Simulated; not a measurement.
Basis sets compared for AlH2(OiPr) (C3H9AlO). The state is a singlet with charge 0. Geometry r2SCAN-D4/def2-SVP. The program on 2 threads of AMD EPYC 7R13 on a shared host; times are rough, and most runs start from earlier orbitals.

```
atom   x (Å)   y (Å)   z (Å)
 Al1   0.537  -2.061   1.052
  H2   0.264  -3.619   1.052
  H3   1.525  -1.340   2.069
  O4  -0.316  -1.177  -0.124
  C5  -0.482   0.145  -0.588
  C6   0.836   0.688  -1.130
  C7  -1.059   1.029   0.511
  H8  -1.211   0.104  -1.421
  H9   1.580   0.768  -0.319
 H10   0.705   1.688  -1.573
 H11   1.236   0.017  -1.906
 H12  -1.998   0.600   0.894
 H13  -0.347   1.115   1.349
 H14  -1.272   2.044   0.137
```

Binding counts from free atoms (Al doublet, H doublet, O triplet, C triplet) in the same basis, without a counterpoise term.

| level | functions | energy (Eh) | HOMO (eV) | LUMO (eV) | binding per atom (eV) | wall time |
| --- | --- | --- | --- | --- | --- | --- |
| PBE-D4/def2-SVP | 119 | -436.8120 | -6.23 | -1.58 | 3.92 | 1.5 s |
| PBE0-D4/def2-SVP | 119 | -436.8636 | -7.67 | -0.81 | 3.87 | 2 s |

(1) Estimate the rows for PBE-D4/def2-TZVP (with forces), PBE0-D4/def2-TZVP.

## Answers

(1) 
```csv
level,functions,energy (Eh),HOMO (eV),LUMO (eV),binding per atom (eV),wall time
PBE-D4/def2-TZVP (with forces),215,-437.1192,-6.35,-1.70,3.88,3.2 s
PBE0-D4/def2-TZVP,215,-437.1654,-7.75,-0.94,3.83,3.5 s
```
